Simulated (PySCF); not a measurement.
PySCF job for 1,3-dioxetane-2-carbaldehyde (C₃H₄O₃), SMILES O=CC1OCO1, M06-2X/def2-TZVP. The structure is a stationary point at r2SCAN-D4/def2-SVP. Other conformers were not sampled.

```python
import numpy as np
from pyscf import gto, scf, dft, lo
from pyscf.data import radii
from pyscf.prop.polarizability import rks as pol

mol = gto.M(
    atom='''
    O    -2.41845174    0.03828131   -0.00000000
    C    -1.29661874   -0.39383191    0.00000000
    C    -0.05010848    0.48802875   -0.00000000
    O     0.85153159    0.10969907    1.03183441
    C     1.75315861   -0.27513519    0.00000001
    O     0.85153159    0.10969906   -1.03183442
    H    -1.05910641   -1.49319111    0.00000000
    H    -0.32873512    1.56187836   -0.00000001
    H     2.69146406    0.31530730    0.00000000
    H     1.98089761   -1.35980004    0.00000000
    ''',
    basis='def2-TZVP',
    charge=0,
    spin=0,
    symmetry=True,
    max_memory=1600,
    verbose=4,
)
mf = dft.RKS(mol, xc='m06-2x').density_fit(auxbasis='def2-universal-jkfit')
mf.grids.level = 4
mf.conv_tol = 1e-10
mf.max_cycle = 100
mf.kernel()
mf.analyze()

# [left out here: the lines that compute and print the populations, bond orders and multipoles]
```

It prints:

```
PySCF version 2.14.0

[INPUT] verbose = 4
[INPUT] num. atoms = 10
[INPUT] num. electrons = 46
[INPUT] charge = 0
[INPUT] spin (= nelec alpha-beta = 2S) = 0
[INPUT] symmetry True subgroup None
[INPUT] Mole.unit = angstrom
[INPUT] Symbol           X                Y                Z      unit          X                Y                Z       unit  Magmom
[INPUT]  1 O     -2.418451740000   0.038281310000   0.000000000000 AA   -4.570211434078   0.072341191590   0.000000000000 Bohr   0.0
[INPUT]  2 C     -1.296618740000  -0.393831910000   0.000000000000 AA   -2.450254306579  -0.744234449014   0.000000000000 Bohr   0.0
[INPUT]  3 C     -0.050108480000   0.488028750000   0.000000000000 AA   -0.094691303718   0.922240678414   0.000000000000 Bohr   0.0
[INPUT]  4 O      0.851531590000   0.109699070000   1.031834410000 AA    1.609161491515   0.207301198419   1.949884440802 Bohr   0.0
[INPUT]  5 C      1.753158610000  -0.275135190000   0.000000010000 AA    3.312989625823  -0.519930156330   0.000000018897 Bohr   0.0
[INPUT]  6 O      0.851531590000   0.109699060000  -1.031834420000 AA    1.609161491515   0.207301179522  -1.949884459699 Bohr   0.0
[INPUT]  7 H     -1.059106410000  -1.493191110000   0.000000000000 AA   -2.001421051671  -2.821722249535   0.000000000000 Bohr   0.0
[INPUT]  8 H     -0.328735120000   1.561878360000  -0.000000010000 AA   -0.621219344326   2.951522340285  -0.000000018897 Bohr   0.0
[INPUT]  9 H      2.691464060000   0.315307300000   0.000000000000 AA    5.086129947510   0.595844442076   0.000000000000 Bohr   0.0
[INPUT] 10 H      1.980897610000  -1.359800040000   0.000000000000 AA    3.743353963705  -2.569649659773   0.000000000000 Bohr   0.0

nuclear repulsion = 236.731452340134
point group symmetry = Cs
symmetry origin: [-1.35157586e-16 -2.87567018e-09 -1.23243009e-09]
symmetry axis x: [1.00000000e+00 1.07849374e-09 4.90334980e-10]
symmetry axis y: [ 1.07849374e-09 -1.00000000e+00  5.62813529e-09]
symmetry axis z: [-4.90334987e-10  5.62813529e-09  1.00000000e+00]
num. orbitals of irrep A' = 135
num. orbitals of irrep A" = 75
number of shells = 82
number of NR pGTOs = 308
number of NR cGTOs = 210
basis = def2-TZVP
ecp = {}


[settings echo left out]
init E= -343.418257658328
HOMO (A') = -0.277086539862839  LUMO (A") = -0.106082381873421  gap/eV = 4.65326
cycle= 1 E= -342.106855130534  delta_E= 1.31  |g|= 1.07  |ddm|= 2.51
HOMO (A') = -0.254541286257009  LUMO (A") = -0.0237178156966422  gap/eV = 6.28103
cycle= 2 E= -341.855774913334  delta_E= 0.251  |g|= 1.64  |ddm|= 1.54
HOMO (A') = -0.329214348156295  LUMO (A") = -0.0300705387642211  gap/eV = 8.14012
cycle= 3 E= -342.323720399102  delta_E= -0.468  |g|= 0.155  |ddm|= 1.05
HOMO (A') = -0.328946957384659  LUMO (A") = -0.0237709259034915  gap/eV = 8.30426
cycle= 4 E= -342.326934360811  delta_E= -0.00321  |g|= 0.092  |ddm|= 0.131
HOMO (A') = -0.330304278424705  LUMO (A") = -0.0227535414236826  gap/eV = 8.36888
cycle= 5 E= -342.328342785965  delta_E= -0.00141  |g|= 0.0127  |ddm|= 0.0714
HOMO (A') = -0.331011147927551  LUMO (A") = -0.0221089131859316  gap/eV = 8.40566
cycle= 6 E= -342.328377808288  delta_E= -3.5e-05  |g|= 0.00532  |ddm|= 0.0162
HOMO (A') = -0.330853794145675  LUMO (A") = -0.0221523222819258  gap/eV = 8.40019
cycle= 7 E= -342.328384489015  delta_E= -6.68e-06  |g|= 0.00151  |ddm|= 0.00827
HOMO (A') = -0.330930569605862  LUMO (A") = -0.0221355600104403  gap/eV = 8.40274
cycle= 8 E= -342.328385143533  delta_E= -6.55e-07  |g|= 0.000262  |ddm|= 0.00311
HOMO (A') = -0.330960641791702  LUMO (A") = -0.0221636917670835  gap/eV = 8.40279
cycle= 9 E= -342.328385162383  delta_E= -1.88e-08  |g|= 0.000105  |ddm|= 0.000699
HOMO (A') = -0.330949063673351  LUMO (A") = -0.0221489112947566  gap/eV = 8.40288
cycle= 10 E= -342.3283851649  delta_E= -2.52e-09  |g|= 2.68e-05  |ddm|= 0.000104
HOMO (A') = -0.330950670600533  LUMO (A") = -0.0221498282293737  gap/eV = 8.40290
cycle= 11 E= -342.328385165064  delta_E= -1.64e-10  |g|= 4.94e-06  |ddm|= 5.06e-05
HOMO (A') = -0.330951059218396  LUMO (A") = -0.0221506993568283  gap/eV = 8.40289
cycle= 12 E= -342.32838516507  delta_E= -6.03e-12  |g|= 1.45e-06  |ddm|= 8.99e-06
HOMO (A') = -0.330950839694072  LUMO (A") = -0.0221503005452277  gap/eV = 8.40289
Extra cycle  E= -342.328385165071  delta_E= -1.36e-12  |g|= 1.19e-06  |ddm|= 2.3e-06
converged SCF energy = -342.328385165071
**** SCF Summaries ****
Total Energy =                        -342.328385165071268
Nuclear Repulsion Energy =             236.731452340133501
One-electron Energy =                 -936.089463773646003
Two-electron Energy =                  357.029626268441291
Two-electron Coulomb Energy =          400.418260899223753
DFT Exchange-Correlation Energy =      -43.388634630782484
HOMO-LUMO gap [eV] =                     8.402890673963327
Wave-function symmetry = A'
occupancy for each irrep:     A'   A"
                              17    6
**** MO energy ****
MO #1 (A" #1), energy= -19.6682008172278 occ= 2
[...]
pop of  1 C 2pz           0.72812
pop of  1 C 3px           0.01628
pop of  1 C 3py           0.00719
pop of  1 C 3pz           0.00278
pop of  1 C 4px           0.00098
pop of  1 C 4py           0.00077
pop of  1 C 4pz           0.00031
pop of  1 C 3dxy          0.00535
pop of  1 C 3dyz          0.00093
pop of  1 C 3dz^2         0.00148
pop of  1 C 3dxz          0.00308
pop of  1 C 3dx2-y2       0.00302
pop of  1 C 4dxy          0.00041
pop of  1 C 4dyz          0.00008
pop of  1 C 4dz^2         0.00009
pop of  1 C 4dxz          0.00035
pop of  1 C 4dx2-y2       0.00084
pop of  1 C 4f-3          0.00114
pop of  1 C 4f-2          0.00003
pop of  1 C 4f-1          0.00056
pop of  1 C 4f+0          0.00032
pop of  1 C 4f+1          0.00067
pop of  1 C 4f+2          0.00013
pop of  1 C 4f+3          0.00072
pop of  2 C 1s            1.99995
pop of  2 C 2s            0.98573
pop of  2 C 3s            0.00528
pop of  2 C 4s            0.00099
pop of  2 C 5s            0.00010
pop of  2 C 2px           0.88529
pop of  2 C 2py           1.09110
pop of  2 C 2pz           0.69276
pop of  2 C 3px           0.00704
pop of  2 C 3py           0.00538
pop of  2 C 3pz           0.00969
pop of  2 C 4px           0.00097
pop of  2 C 4py           0.00093
pop of  2 C 4pz           0.00014
pop of  2 C 3dxy          0.00507
pop of  2 C 3dyz          0.00445
pop of  2 C 3dz^2         0.00286
pop of  2 C 3dxz          0.00226
pop of  2 C 3dx2-y2       0.00340
pop of  2 C 4dxy          0.00023
pop of  2 C 4dyz          0.00007
pop of  2 C 4dz^2         0.00045
pop of  2 C 4dxz          0.00028
pop of  2 C 4dx2-y2       0.00051
pop of  2 C 4f-3          0.00106
pop of  2 C 4f-2          0.00016
pop of  2 C 4f-1          0.00020
pop of  2 C 4f+0          0.00012
pop of  2 C 4f+1          0.00047
pop of  2 C 4f+2          0.00023
pop of  2 C 4f+3          0.00074
pop of  3 O 1s            1.99998
pop of  3 O 2s            1.66674
pop of  3 O 3s            0.00461
pop of  3 O 4s            0.00060
pop of  3 O 5s            0.00003
pop of  3 O 2px           1.35537
pop of  3 O 2py           1.80259
pop of  3 O 2pz           1.56849
pop of  3 O 3px           0.00531
pop of  3 O 3py           0.00664
pop of  3 O 3pz           0.00170
pop of  3 O 4px           0.00017
pop of  3 O 4py           0.00045
pop of  3 O 4pz           0.00050
pop of  3 O 3dxy          0.00045
pop of  3 O 3dyz          0.00305
pop of  3 O 3dz^2         0.00480
pop of  3 O 3dxz          0.00405
pop of  3 O 3dx2-y2       0.00049
pop of  3 O 4dxy          0.00008
pop of  3 O 4dyz          0.00014
pop of  3 O 4dz^2         0.00040
pop of  3 O 4dxz          0.00009
pop of  3 O 4dx2-y2       0.00007
pop of  3 O 4f-3          0.00011
pop of  3 O 4f-2          0.00016
pop of  3 O 4f-1          0.00007
pop of  3 O 4f+0          0.00008
pop of  3 O 4f+1          0.00003
pop of  3 O 4f+2          0.00015
pop of  3 O 4f+3          0.00011
pop of  4 C 1s            1.99995
pop of  4 C 2s            0.99836
pop of  4 C 3s            0.00497
pop of  4 C 4s            0.00083
pop of  4 C 5s            0.00008
pop of  4 C 2px           0.93842
pop of  4 C 2py           1.11170
pop of  4 C 2pz           0.67180
pop of  4 C 3px           0.00589
pop of  4 C 3py           0.00626
pop of  4 C 3pz           0.01138
pop of  4 C 4px           0.00044
pop of  4 C 4py           0.00089
pop of  4 C 4pz           0.00014
pop of  4 C 3dxy          0.00423
pop of  4 C 3dyz          0.00364
pop of  4 C 3dz^2         0.00303
pop of  4 C 3dxz          0.00320
pop of  4 C 3dx2-y2       0.00434
pop of  4 C 4dxy          0.00021
pop of  4 C 4dyz          0.00004
pop of  4 C 4dz^2         0.00039
pop of  4 C 4dxz          0.00011
pop of  4 C 4dx2-y2       0.00020
pop of  4 C 4f-3          0.00111
pop of  4 C 4f-2          0.00016
pop of  4 C 4f-1          0.00017
pop of  4 C 4f+0          0.00007
pop of  4 C 4f+1          0.00057
pop of  4 C 4f+2          0.00015
pop of  4 C 4f+3          0.00055
pop of  5 O 1s            1.99998
pop of  5 O 2s            1.66674
pop of  5 O 3s            0.00461
pop of  5 O 4s            0.00060
pop of  5 O 5s            0.00003
pop of  5 O 2px           1.35537
pop of  5 O 2py           1.80259
pop of  5 O 2pz           1.56849
pop of  5 O 3px           0.00531
pop of  5 O 3py           0.00664
pop of  5 O 3pz           0.00170
pop of  5 O 4px           0.00017
pop of  5 O 4py           0.00045
pop of  5 O 4pz           0.00050
pop of  5 O 3dxy          0.00045
pop of  5 O 3dyz          0.00305
pop of  5 O 3dz^2         0.00480
pop of  5 O 3dxz          0.00405
pop of  5 O 3dx2-y2       0.00049
pop of  5 O 4dxy          0.00008
pop of  5 O 4dyz          0.00014
pop of  5 O 4dz^2         0.00040
pop of  5 O 4dxz          0.00009
pop of  5 O 4dx2-y2       0.00007
pop of  5 O 4f-3          0.00011
pop of  5 O 4f-2          0.00016
pop of  5 O 4f-1          0.00007
pop of  5 O 4f+0          0.00008
pop of  5 O 4f+1          0.00003
pop of  5 O 4f+2          0.00015
pop of  5 O 4f+3          0.00011
pop of  6 H 1s            0.90809
pop of  6 H 2s            0.00660
pop of  6 H 3s            0.00323
pop of  6 H 2px           0.00024
pop of  6 H 2py           0.00133
pop of  6 H 2pz           0.00001
pop of  7 H 1s            0.87048
pop of  7 H 2s            0.00741
pop of  7 H 3s            0.00339
pop of  7 H 2px           0.00019
pop of  7 H 2py           0.00118
pop of  7 H 2pz           0.00026
pop of  8 H 1s            0.87804
pop of  8 H 2s            0.00630
pop of  8 H 3s            0.00312
pop of  8 H 2px           0.00084
pop of  8 H 2py           0.00048
pop of  8 H 2pz           0.00022
pop of  9 H 1s            0.87970
pop of  9 H 2s            0.00608
pop of  9 H 3s            0.00306
pop of  9 H 2px           0.00015
pop of  9 H 2py           0.00117
pop of  9 H 2pz           0.00023
 [note: PySCF takes these on meta-Lowdin orbitals]
 ** Mulliken atomic charges  **
charge of    0O =     -0.35827
charge of    1C =      0.27633
charge of    2C =      0.29209
charge of    3O =     -0.42754
charge of    4C =      0.22672
charge of    5O =     -0.42754
charge of    6H =      0.08051
charge of    7H =      0.11708
charge of    8H =      0.11100
charge of    9H =      0.10961
Dipole moment(X, Y, Z, Debye):  2.59612, -0.76625,  0.00000
Mulliken charges [-0.2397  0.0959  0.2508 -0.3501  0.1207 -0.3501  0.102   0.1347  0.1172
  0.1186] spin [0. 0. 0. 0. 0. 0. 0. 0. 0. 0.]
lowdin charges [ 0.143  -0.261  -0.3494  0.1491 -0.3174  0.1491  0.1225  0.1374  0.1135
  0.1131] spin [0. 0. 0. 0. 0. 0. 0. 0. 0. 0.]
meta_lowdin charges [-0.3583  0.2763  0.2921 -0.4275  0.2267 -0.4275  0.0805  0.1171  0.111
  0.1096] spin [0. 0. 0. 0. 0. 0. 0. 0. 0. 0.]
IAO charges [-0.3635  0.2629  0.2679 -0.4422  0.184  -0.4422  0.105   0.1489  0.1406
  0.1387] spin [0. 0. 0. 0. 0. 0. 0. 0. 0. 0.]
bond order O1-C2: Mayer 2.109, Wiberg (Lowdin) 2.809
bond order O1-C3: Mayer -0.012, Wiberg (Lowdin) 0.182
bond order C2-C3: Mayer 0.951, Wiberg (Lowdin) 1.168
bond order C2-O4: Mayer 0.033, Wiberg (Lowdin) 0.118
bond order C3-O4: Mayer 0.939, Wiberg (Lowdin) 1.418
bond order C3-C5: Mayer 0.086, Wiberg (Lowdin) 0.403
bond order O4-C5: Mayer 0.987, Wiberg (Lowdin) 1.436
bond order C2-O6: Mayer 0.033, Wiberg (Lowdin) 0.118
bond order C3-O6: Mayer 0.939, Wiberg (Lowdin) 1.418
bond order O4-O6: Mayer -0.002, Wiberg (Lowdin) 0.132
bond order C5-O6: Mayer 0.987, Wiberg (Lowdin) 1.436
bond order C2-H7: Mayer 0.941, Wiberg (Lowdin) 0.863
bond order C3-H8: Mayer 0.929, Wiberg (Lowdin) 0.855
bond order C5-H9: Mayer 0.959, Wiberg (Lowdin) 0.920
bond order C5-H10: Mayer 0.953, Wiberg (Lowdin) 0.919
dipole / D [ 2.5961 -0.7662  0.    ] traceless quadrupole (Buckingham) / D A [[-2.1638 -0.4511  0.    ]
 [-0.4511  6.414  -0.    ]
 [ 0.     -0.     -4.2501]]
ESP charges [-0.4054  0.3082  0.5322 -0.4993  0.3826 -0.4993  0.0526  0.0278  0.0593
  0.0412]
Isotropic polarizability 42.5932787612
Polarizability anisotropy 20.8766925762
```

The calculation finished and met its thresholds.

Cost: very roughly 4 core-minutes.
